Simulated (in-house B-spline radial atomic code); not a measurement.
## RPA and G0W0 on B3LYP (VWN-RPA): the flerovium ion Fl⁸⁺

Configuration [Rn] 5f14 6d5 7s1, highest spin, mean-field start B3LYP (VWN-RPA). Computed with an all-electron radial atomic-structure program (B-spline basis): all electrons, scalar-relativistic (spin-free one-electron X2C), finite nucleus, each spin shell either full or empty, empty states to l = 9 with an (l + 1/2)⁻⁴ tail; G0W0 by contour deformation at full frequency.

The configuration is carried over from the isoelectronic series.

Without the two-electron picture change, the correlation of inner shells comes somewhat too large for so heavy an element.

Command:
```bash
python run_gw.py task.json out
```
Settings (radii: box in bohr, nucleus in fm):
```
Z                        114
electrons                106
configuration            [Rn] 5f14 6d5 7s1
hamiltonian              x2c
method                   b3lyp
lmax                     9
rms_radius               6.10357
spin_polarised           True
box_radius               7.7
intervals                65
ion_configuration        [Rn] 5f14 6d5
```

Cost of the run: 36 s on 1 thread of Arm Neoverse N1, on a shared host.

Energies (hartree):

```json
{"term": "mean-field total", "value": "-49346.48100"}
{"term": "Hartree-Fock functional on these orbitals", "value": "-49330.43944"}
{"term": "direct second order", "value": "-11.711"}
{"term": "second-order exchange", "value": "2.8323"}
{"term": "SOSEX correction", "value": "2.709"}
```

What is the RPA correlation energy, and what remains with SOSEX?

RPA gives -10.485 hartree (-2.69 eV per electron); RPA + SOSEX gives -7.7761, and the second-order doubles -8.8788 hartree (no singles). RPA lacks exchange-type terms and so overcorrelates at short range.

Quasi-particle levels (eV):

```json
{"level": "7s up", "occupied": "yes", "mean field": "-107.92", "Σx - vxc": "-3.87", "Σc": "?", "QP weight": "?", "G0W0": "?"}
{"level": "6d up", "occupied": "yes", "mean field": "-121.93", "Σx - vxc": "-6.90", "Σc": "-0.63", "QP weight": "0.971", "G0W0": "-129.46"}
{"level": "6p down", "occupied": "yes", "mean field": "-187.45", "Σx - vxc": "-7.72", "Σc": "-0.73", "QP weight": "0.964", "G0W0": "-195.90"}
{"level": "6d down", "occupied": "no", "mean field": "-113.85", "Σx - vxc": "9.12", "Σc": "-3.43", "QP weight": "0.971", "G0W0": "-108.16"}
```

G0W0 = mean field + (Σx - vxc) + Σc, with Σc (partial-wave tail included) taken at the quasi-particle energy. Only the outer levels were computed. Levels of low weight are left out.

Where does G0W0 put 7s up?

At -113.68 eV, with Σc = -1.88 eV and a quasi-particle weight of 0.979.

What does it cost to remove one electron (to [Rn] 5f14 6d5) by differences of total energies, each species on its own start (correlation terms add to the Hartree-Fock functional)?

B3LYP (VWN-RPA) 112.85 eV, Hartree-Fock functional 111.42 eV, + RPA 113.41 eV, + RPA + SOSEX 112.86 eV, + second order 113.96 eV.
